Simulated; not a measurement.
Input (SVWN5/def2-TZVPD):

Input:
```yaml
crystal:
  periodic: [false, false, false]
  atoms:
    - {symbol: Zn, position_ang: [-0.00000000, -0.00000000, -1.19207630]}
    - {symbol: Br, position_ang: [0.00000000, 0.00000000, 1.02177969]}
basis:
  gaussian:
    orbitals: def2-TZVPD
hamiltonian:
  xc: {name: SVWN5}
total_charge: 1
magnetization: {spin_polarized: true, initial_magnetization: 2}
```

End of the output:

```
WARN dft: RAYON_NUM_THREADS=1 ignored (pool sized by the plan → 1); use --threads N
Functional definition: SVWN5
integrals: 0.04 GiB planned
884 factors; their error is unknown
mean field: 0.35 GiB planned
mean field evaluation 1: about -118255.6223 eV, gradient 8.9e1 eV
mean field evaluation 2: about -118079.2151 eV, gradient 2.4e2 eV
mean field evaluation 4: about -118271.2188 eV, gradient 4.1e1 eV
mean field evaluation 8: about -118280.7255 eV, gradient 4.9e0 eV
mean field evaluation 16: about -118280.8126 eV, gradient 7.5e-2 eV
mean field evaluation 32: about -118280.6051 eV, gradient 6.3e0 eV
mean field -118280.81259339 eV, -4346.7396891928 hartree, gradient 2.7e-5 eV, S^2 2.001671; 6 other end points of the search recorded, 0 dependent functions left out
reference -118280.81262913 eV, -4346.7396905061 hartree; 33, 31 occupied and 75, 77 virtual orbitals, 884 factors
Total energy: -118280.81262913 eV, -4346.7396905061 hartree
```
